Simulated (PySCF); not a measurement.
Geometry:
```tsv
atom	x (Å)	y (Å)	z (Å)
Si1	0.252	0.243	0.475
C2	1.268	-1.110	-0.336
C3	0.827	0.557	2.230
C4	0.320	1.815	-0.545
S5	-1.819	-0.395	0.694
Si6	-2.218	-1.169	-1.260
H7	0.953	-1.296	-1.375
H8	2.330	-0.818	-0.359
H9	1.180	-2.055	0.221
H10	1.863	0.931	2.233
H11	0.789	-0.367	2.827
H12	0.191	1.309	2.723
H13	-0.289	2.607	-0.083
H14	-0.055	1.648	-1.566
H15	1.359	2.175	-0.619
H16	-1.745	-0.233	-2.327
H17	-3.696	-1.331	-1.366
H18	-1.566	-2.494	-1.488
```

Geometry: PBE0-D3(BJ)/def2-SVP; GIAO absolute shieldings from PySCF 2.14, gas phase, non-relativistic, averaged over equivalent atoms.

At PBE0/pcSseg-1 (183 basis functions, 35 s wall time on 1 thread of an Arm Neoverse V1, shared host):
| atoms | σ (ppm) |
| --- | --- |
| Si1 | 327.8 |
| Si6 | 407.4 |
| C2/C3/C4 | 182.3 |
| S5 | 792.8 |
| H16/H17/H18 | 26.68 |
| H7/H8/H9/H10/H11/H12/H13/H14/H15 | 30.98 |

Predict the values at KT2/pcSseg-1 on the same geometry.

Answers


| atoms | σ at KT2/pcSseg-1 | change |
| --- | --- | --- |
| Si1 | 336.7 | +8.9 |
| Si6 | 419.3 | +11.9 |
| C2/C3/C4 | 180.8 | -1.5 |
| S5 | 777.0 | -15.8 |
| H16/H17/H18 | 26.48 | -0.20 |
| H7/H8/H9/H10/H11/H12/H13/H14/H15 | 30.87 | -0.11 |

The largest change is at S5 (sulfur bonded to 2 Si). Cost: 183 basis functions, 33 s wall time on 1 thread of an Arm Neoverse V1, shared host.
